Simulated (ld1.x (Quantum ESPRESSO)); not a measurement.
# Building the ultrasoft potential for F (Z = 9) (PBE, scalar-relativistic).

Input for ld1.x (Quantum ESPRESSO) 7.5:

```
&input
   title='F', zed=9., rel=1, dft='PBE', iswitch=3,
   config='[He] 2s2 2p4',
   nld=2, rlderiv=1.85, eminld=-5.0, emaxld=5.0, deld=0.02
 /
 &inputp
   pseudotype=3, tm=.true., lloc=-2, rcloc=1.30,
   nlcc=.false.,
   which_augfun='PSQ', rmatch_augfun_nc=.true.,
   file_pseudopw='F.UPF', file_wfcaegen='ae.wfc', file_wfcncgen='nc.wfc', file_beta='beta', file_chi='chi', file_wfcusgen='us.wfc'
 /
4
2S  1  0   2.00   0.00  0.65  0.80  0.0
2S  1  0   0.00  -3.15  0.65  0.80  0.0
2P  2  1   4.00   0.00  1.40  1.70  0.0
2P  2  1   0.00   3.10  1.40  1.70  0.0
 &test
   configts(1)='2s2 2p4'
 /
```

Command:

```bash
ld1.x < F.in > F.out
```

Resulting log (shortened: banner, matrices, multipoles, cross overlaps and the repeated all-electron block are left out):

```
Program LD1 v.7.5
     --------------------------- All-electron run ----------------------------

     F
     scalar relativistic calculation

     atomic number is  9.00
     dft =PBE   lsd =0 sic =0 latt =0  beta=0.20 tr2=1.0E-14
     Exchange-correlation= PBE
                           (   1   4   3   4   0   0   0)
     mesh =1105 r(mesh) =  99.76081 a.u. xmin = -7.00 dx = 0.01250
     1 Ry =  13.60569312 eV, c = 137.03599908

     n l     nl                  e(Ry)          e(Ha)          e(eV)
     1 0     1S 1( 2.00)       -50.2821       -25.1410      -684.1226
     2 0     2S 1( 2.00)        -3.4829        -1.7415       -47.3875
     2 1     2P 1( 4.00)        -2.0807        -1.0403       -28.3087

     final scf error:  2.1E-15 reached in  24 iterations

     Etot =    -198.064175 Ry,     -99.032088 Ha,   -2694.800387 eV

     Ekin =     197.957838 Ry,      98.978919 Ha,    2693.353589 eV
     Encl =    -464.349038 Ry,    -232.174519 Ha,   -6317.790508 eV
     Eh   =      87.742187 Ry,      43.871093 Ha,    1193.793270 eV
     Exc  =     -19.415162 Ry,      -9.707581 Ha,    -264.156738 eV

     normalization and overlap integrals

     s(1S/1S) =  1.000000  <r> =   0.1763  <r2> =    0.0420  r(max) =   0.1139
     s(2S/2S) =  1.000000  <r> =   0.9615  <r2> =    1.1139  r(max) =   0.7522
     s(2P/2P) =  1.000000  <r> =   0.9832  <r2> =    1.2443  r(max) =   0.6806

     ------------------------ End of All-electron run ------------------------

     --------------------- Generating US pseudopotential ---------------------

      Generating local potential from pseudized AE potential:
      Matching radius rcloc =   1.3000
      Enforcing V''(0)=0 (lloc=-2)

      Local pseudo, rcloc= 1.288 Estimated cut-off energy=    18.50 Ry
      Wfc-us  2S rcutus= 0.801  Estimated cut-off energy=    70.28 Ry
      Wfc-us  2S rcutus= 0.801  Estimated cut-off energy=    70.89 Ry
      Wfc-us  2P rcutus= 1.695  Estimated cut-off energy=    28.49 Ry
      Wfc-us  2P rcutus= 1.695  Estimated cut-off energy=    25.81 Ry

     Q pseudized with Bessel functions
     Expected ecutrho=     421.4843 due to l1=  0   l2=  1

     ------------------- End of pseudopotential generation -------------------

     Computing logarithmic derivative in   1.83867
     Computing logarithmic derivative in   1.83867
     Computing the partial wave expansion
     R is outside the sphere for l=    0 j= 0.00
     R is outside the sphere for l=    0 j= 0.00
     R is outside the sphere for l=    1 j= 0.00
     R is outside the sphere for l=    1 j= 0.00

     ---------------------- Testing the pseudopotential ----------------------

     F
     scalar relativistic calculation

     atomic number is  9.00   valence charge is  7.00
     dft =PBE   lsd =0 sic =0 latt =0  beta=0.20 tr2=1.0E-14
     mesh =1105 r(mesh) =  99.76081 xmin = -7.00 dx = 0.01250

     n l     nl             e AE (Ry)        e PS (Ry)    De AE-PS (Ry)
     1 0     2S   1( 2.00)       -3.48292       -3.48292        0.00000
     2 1     2P   1( 4.00)       -2.08065       -2.08065        0.00000

     eps = 4.9E-15  iter =  3

     Etot =    -198.064175 Ry,     -99.032088 Ha,   -2694.800387 eV
     Etotps =   -46.643954 Ry,     -23.321977 Ha,    -634.623321 eV

     Ekin =      13.298502 Ry,       6.649251 Ha,     180.935342 eV
     Encl =     -85.023824 Ry,     -42.511912 Ha,   -1156.808060 eV
     Ehrt =      33.697172 Ry,      16.848586 Ha,     458.473386 eV
     Ecxc =      -7.908992 Ry,      -3.954496 Ha,    -107.607320 eV
     Epseu=      -0.706812 Ry,      -0.353406 Ha,      -9.616669 eV

     ---------------------- End of pseudopotential test ----------------------
```

The ghost test of this file was not conclusive. Its overlap operator is not positive definite in a basis up to 400 Ry (lowest eigenvalue s -0.20), so the file is unfit for use: the generalised eigenproblem breaks down once the basis is large enough, and its test numbers describe a broken file.

Generation and configuration tests took about 3.4 s on one core of a shared server CPU.

Transferability test of the new file with ld1.x, input:

```
&input
   title='F', zed=9., rel=1, dft='PBE', iswitch=2,
   config='[He] 2s2 2p4'
 /
 &test
   file_pseudo='F.UPF', nconf=8,
   configts(1)='2s2 2p4',
   configts(2)='2s2 2p5',
   configts(3)='2s2 2p3',
   configts(4)='2s2 2p2',
   configts(5)='2s2 2p4.5',
   configts(6)='2s2 2p1',
   configts(7)='2s1 2p5',
   configts(8)='2s2 2p5.3'
 /
```

```bash
ld1.x < F.test.in > F.test.out
```

Pseudopotential blocks of its output, shortened (energy terms left out):

```
     ---------------------- Testing the pseudopotential ----------------------

     n l     nl             e AE (Ry)        e PS (Ry)    De AE-PS (Ry)
     1 0     2S   1( 2.00)       -3.48292       -3.48292        0.00000
     2 1     2P   1( 4.00)       -2.08065       -2.08065        0.00000

     eps = 4.9E-15  iter =  3

     Etot =    -198.064175 Ry,     -99.032087 Ha,   -2694.800379 eV
     Etotps =   -46.643954 Ry,     -23.321977 Ha,    -634.623321 eV

     ---------------------- End of pseudopotential test ----------------------

          ---------------------- Testing the pseudopotential ----------------------

     n l     nl             e AE (Ry)        e PS (Ry)    De AE-PS (Ry)
     1 0     2S   1( 2.00)       -2.19758       -2.19521       -0.00237
     2 1     2P   1( 5.00)       -0.81670       -0.81671        0.00002

     eps = 8.3E-15  iter =  9

     Etot =    -199.489330 Ry,     -99.744665 Ha,   -2714.190600 eV
     Etotps =   -48.069652 Ry,     -24.034826 Ha,    -654.020938 eV
     dEtot_ae =      -1.425155 Ry
     dEtot_ps =      -1.425699 Ry,   Delta E=       0.000544 Ry

     ---------------------- End of pseudopotential test ----------------------

          ---------------------- Testing the pseudopotential ----------------------

     n l     nl             e AE (Ry)        e PS (Ry)    De AE-PS (Ry)
     1 0     2S   1( 2.00)       -4.99731       -4.99634       -0.00097
     2 1     2P   1( 3.00)       -3.60167       -3.59528       -0.00639  !

     eps = 3.1E-16  iter =  7

     Etot =    -195.242940 Ry,     -97.621470 Ha,   -2656.415526 eV
     Etotps =   -43.825157 Ry,     -21.912578 Ha,    -596.271632 eV
     dEtot_ae =       2.821235 Ry
     dEtot_ps =       2.818797 Ry,   Delta E=       0.002438 Ry

     ---------------------- End of pseudopotential test ----------------------

          ---------------------- Testing the pseudopotential ----------------------

     n l     nl             e AE (Ry)        e PS (Ry)    De AE-PS (Ry)
     1 0     2S   1( 2.00)       -6.70364       -6.69764       -0.00600  !
     2 1     2P   1( 2.00)       -5.34782       -5.32582       -0.02200  !

     eps = 4.0E-17  iter =  7

     Etot =    -190.786158 Ry,     -95.393079 Ha,   -2595.777923 eV
     Etotps =   -39.381383 Ry,     -19.690692 Ha,    -535.811018 eV
     dEtot_ae =       7.278016 Ry
     dEtot_ps =       7.262570 Ry,   Delta E=       0.015446 Ry

     ---------------------- End of pseudopotential test ----------------------

          ---------------------- Testing the pseudopotential ----------------------

     n l     nl             e AE (Ry)        e PS (Ry)    De AE-PS (Ry)
     1 0     2S   1( 2.00)       -2.80814       -2.80731       -0.00083
     2 1     2P   1( 4.50)       -1.41356       -1.41421        0.00065

     eps = 1.2E-15  iter =  7

     Etot =    -198.934914 Ry,     -99.467457 Ha,   -2706.647396 eV
     Etotps =   -47.514977 Ry,     -23.757489 Ha,    -646.474200 eV
     dEtot_ae =      -0.870740 Ry
     dEtot_ps =      -0.871024 Ry,   Delta E=       0.000284 Ry

     ---------------------- End of pseudopotential test ----------------------

          ---------------------- Testing the pseudopotential ----------------------

     n l     nl             e AE (Ry)        e PS (Ry)    De AE-PS (Ry)
     1 0     2S   1( 2.00)       -8.57765       -8.55737       -0.02028  !
     2 1     2P   1( 1.00)       -7.29740       -7.24039       -0.05701  !

     eps = 6.9E-16  iter =  8

     Etot =    -184.479831 Ry,     -92.239915 Ha,   -2509.975963 eV
     Etotps =   -33.111932 Ry,     -16.555966 Ha,    -450.510782 eV
     dEtot_ae =      13.584344 Ry
     dEtot_ps =      13.532022 Ry,   Delta E=       0.052322 Ry

     ---------------------- End of pseudopotential test ----------------------

          ---------------------- Testing the pseudopotential ----------------------

     n l     nl             e AE (Ry)        e PS (Ry)    De AE-PS (Ry)
     1 0     2S   1( 1.00)       -3.49542       -3.49783        0.00241
     2 1     2P   1( 5.00)       -2.08974       -2.09313        0.00339

     eps = 1.1E-16  iter =  7

     Etot =    -196.660171 Ry,     -98.330085 Ha,   -2675.697933 eV
     Etotps =   -45.240445 Ry,     -22.620222 Ha,    -615.527611 eV
     dEtot_ae =       1.404004 Ry
     dEtot_ps =       1.403509 Ry,   Delta E=       0.000495 Ry

     ---------------------- End of pseudopotential test ----------------------

          ---------------------- Testing the pseudopotential ----------------------

     n l     nl             e AE (Ry)        e PS (Ry)    De AE-PS (Ry)
     1 0     2S   1( 2.00)       -1.86725       -1.86383       -0.00342
     2 1     2P   1( 5.30)       -0.49676       -0.49605       -0.00071

     eps = 5.0E-15  iter = 12

     Etot =    -199.685554 Ry,     -99.842777 Ha,   -2716.860368 eV
     Etotps =   -48.265798 Ry,     -24.132899 Ha,    -656.689640 eV
     dEtot_ae =      -1.621379 Ry
     dEtot_ps =      -1.621845 Ry,   Delta E=       0.000465 Ry

     ---------------------- End of pseudopotential test ----------------------
```
